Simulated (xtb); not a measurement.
Intended: NO (SMILES [N]=O), doublet, at a GFN2-xTB geometry, GFN2-xTB (xtb).

Here is a job for xtb.
```
$ xtb mol.xyz --gfn 2 --chrg 0 --uhf 1 --json

# file mol.xyz
3

N    -0.00000000   -0.00000000   -0.61625478
N    -0.00000000   -0.00000000   -0.61625478
O     0.00000000    0.00000000    0.53922293
```

What the program printed (banner, timings and long lists left out):

```
   ID    Z sym.   atoms
    1    7 N      1, 2
    2    8 O      3

           -------------------------------------------------
          |                Calculation Setup                |
           -------------------------------------------------

########################################################################
[ERROR] Program stopped due to fatal error
-3- Some atoms in the start geometry are *very* close
-2- XTB REFUSES TO CONTINUE WITH THIS CALCULATION!
-1- Found *very* short distance of  0.000E+00 for N1-N2
########################################################################
```

**Question.** What went wrong, and how is it mended?

**Answer.** The line of atom 1 was pasted twice. The program stops before any SCF cycle: `-1- Found *very* short distance of  0.000E+00 for N1-N2`. Mend: delete the second copy.
```diff
 # file mol.xyz
-3
+2
-N    -0.00000000   -0.00000000   -0.61625478
```
The mended run converges to -6.82834 Eh.
